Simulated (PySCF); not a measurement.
Isomers of C11H9N, mass 155.073 u with the commonest isotopes. Level of theory: PBE0/pcSseg-1 in PySCF (dipole) on a GFN2-xTB geometry, gas phase. One conformer each, none proved a minimum here; rigid rotors.

**Question.** Order these by out-of-plane moment Σ m c² = (Ia + Ib − Ic)/2, largest first.
A. `CC#Cc1c(C)cccc1C#N`
B. `[cH:1]1[cH:2][cH:3][c:4](-[c:5]2[cH:6][cH:7][cH:8][cH:9][n:10]2)[cH:11][cH:12]1` with C3–C4–C5–C6 0°
C. `[CH:1]#[C:2]/[C:3]([C:4]#[N:5])=[CH:6]/[CH:7]=[C:8]([CH:9]=[CH2:10])[CH:11]=[CH2:12]` with C3–C6–C7–C8 177°, C7–C8–C9–C10 -165°, C7–C8–C11–C12 -135°
D. `[cH:1]1[cH:2][cH:3][c:4](-[c:5]2[cH:6][cH:7][n:8][cH:9][cH:10]2)[cH:11][cH:12]1` with C3–C4–C5–C6 -139°

**Answer.** D (21.24 u·Å²), C (8.85 u·Å²), A (3.14 u·Å²), B (0.00 u·Å²).

**Question.** Order these by rotational constant C, largest first.
A. `CC#CC1=C(C)C=CC=C1C#N`
B. `[cH:1]1[cH:2][cH:3][c:4](-[c:5]2[cH:6][cH:7][n:8][cH:9][cH:10]2)[cH:11][cH:12]1` with C3–C4–C5–C6 -139°
C. `[CH:1]#[C:2]/[C:3]([C:4]#[N:5])=[CH:6]/[CH:7]=[C:8]([CH:9]=[CH2:10])[CH:11]=[CH2:12]` with C3–C6–C7–C8 177°, C7–C8–C9–C10 -165°, C7–C8–C11–C12 -135°

**Answer.** A (498.6 MHz), B (484.9 MHz), C (364.3 MHz).

**Question.** Order these by dipole moment, largest first.
A. `[CH:1]#[C:2]/[C:3]([C:4]#[N:5])=[CH:6]/[CH:7]=[C:8]([CH:9]=[CH2:10])[CH:11]=[CH2:12]` with C3–C6–C7–C8 177°, C7–C8–C9–C10 -165°, C7–C8–C11–C12 -135°
B. `CC#CC1=C(C)C=CC=C1C#N`
C. `[cH:1]1[cH:2][cH:3][c:4](-[c:5]2[cH:6][cH:7][cH:8][n:9][cH:10]2)[cH:11][cH:12]1` with C3–C4–C5–C6 -139°
D. `[cH:1]1[cH:2][cH:3][c:4](-[c:5]2[cH:6][cH:7][n:8][cH:9][cH:10]2)[cH:11][cH:12]1` with C3–C4–C5–C6 -139°
E. `[cH:1]1[cH:2][cH:3][c:4](-[c:5]2[cH:6][cH:7][cH:8][cH:9][n:10]2)[cH:11][cH:12]1` with C3–C4–C5–C6 0°

**Answer.** A (5.19 D), B (4.36 D), D (2.72 D), C (2.33 D), E (1.77 D).

```tsv
SMILES	point group	Ia (u·Å²)	Ib (u·Å²)	Ic (u·Å²)	κ	μa (D)	μb (D)	μc (D)
CC#Cc1c(C)cccc1C#N	–	405.80	614.01	1013.55	-0.13	1.08	4.23	0.01
c1ccc(-c2ccncc2)cc1	C2	169.75	914.87	1042.14	-0.95	2.72	0.00	0.00
c1ccc(-c2ccccn2)cc1	Cs	171.24	873.09	1044.33	-0.92	0.97	1.48	0.00
c1ccc(-c2cccnc2)cc1	C1	171.94	905.20	1034.22	-0.94	1.36	1.75	0.70
C#C/C(C#N)=C/C=C(C=C)C=C	C1	284.43	1120.59	1387.33	-0.88	3.72	3.61	0.25
```

Time and hardware: 5 timed runs behind this (PBE0/pcSseg-1 NMR shielding; inputs of 21 atoms) took 39 to 83 s of wall time each (median 46 s), on one thread of Arm Neoverse V1 or Arm Neoverse V2 (where recorded). Some hosts were shared, so the times are rough.
